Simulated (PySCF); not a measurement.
**A computed series MSF**

Computed with PySCF 2.14.0, PBE0, def2-SVP on the ligands, density fitting, scalar-relativistic core potentials, no spin-orbit coupling, vacuum. Each member is relaxed from one template within its symmetry. Distances are means of the shortest metal–ligand contacts, charges and spins Mulliken's. lcecp potentials hold a fixed number of 4f electrons in the core, out of states, spins and gaps.

```json
{"metal": "La", "basis on the metal": "def2-SVP with ECP46", "point group": "Cs", "M–S (Å)": "2.438", "M–F (Å)": "2.131", "charge on M (e)": "0.80", "dipole (D)": "8.56", "strongest infrared band, degenerate modes summed (cm⁻¹)": "552", "unstable modes (below −25 cm⁻¹)": "0"}
{"metal": "Nd", "basis on the metal": "lcecp-1-SVP with ECP49", "point group": "Cs", "M–S (Å)": "2.368", "M–F (Å)": "2.056", "charge on M (e)": "0.79", "dipole (D)": "8.23", "strongest infrared band, degenerate modes summed (cm⁻¹)": "568", "unstable modes (below −25 cm⁻¹)": "0"}
{"metal": "Eu", "basis on the metal": "lcecp-1-SVP with ECP52", "point group": "Cs", "M–S (Å)": "2.353", "M–F (Å)": "2.032", "charge on M (e)": "0.81", "dipole (D)": "8.30", "strongest infrared band, degenerate modes summed (cm⁻¹)": "570", "unstable modes (below −25 cm⁻¹)": "0"}
{"metal": "Dy", "basis on the metal": "lcecp-1-SVP with ECP55", "point group": "Cs", "M–S (Å)": "2.327", "M–F (Å)": "1.999", "charge on M (e)": "0.80", "dipole (D)": "8.14", "strongest infrared band, degenerate modes summed (cm⁻¹)": "575", "unstable modes (below −25 cm⁻¹)": "0"}
{"metal": "Tm", "basis on the metal": "lcecp-1-SVP with ECP58", "point group": "Cs", "M–S (Å)": "2.305", "M–F (Å)": "1.967", "charge on M (e)": "0.79", "dipole (D)": "7.91", "strongest infrared band, degenerate modes summed (cm⁻¹)": "589", "unstable modes (below −25 cm⁻¹)": "0"}
{"metal": "Ac", "basis on the metal": "Stuttgart RSC 1997 with ECP60", "point group": "Cs", "M–S (Å)": "2.506", "M–F (Å)": "2.166", "charge on M (e)": "0.73", "dipole (D)": "9.10", "strongest infrared band, degenerate modes summed (cm⁻¹)": "533", "unstable modes (below −25 cm⁻¹)": "0"}
```

Problem. A further member has point group Cs, M–S (Å) 2.270, M–F (Å) 1.926, charge on M (e) 0.84, dipole (D) 7.66, strongest infrared band, degenerate modes summed (cm⁻¹) 627, unstable modes (below −25 cm⁻¹) 0. Which metal is it?

Solution. Lu, def2-SVP with ECP28. Other answers can fit too; this one was computed.

From Nd to Tm the M–S distance shrinks by 0.06 Å, the lanthanide contraction.

One start shape was tried for each, so a minimum needn't be the lowest isomer.

Time and hardware: 21 timed runs behind this (inputs of 3 atoms) took 3.3 s to 3.3 min of wall time each (median 14 s), on 2 threads of various Arm Neoverse and Intel Xeon processors. The hosts were shared, so the times are rough.
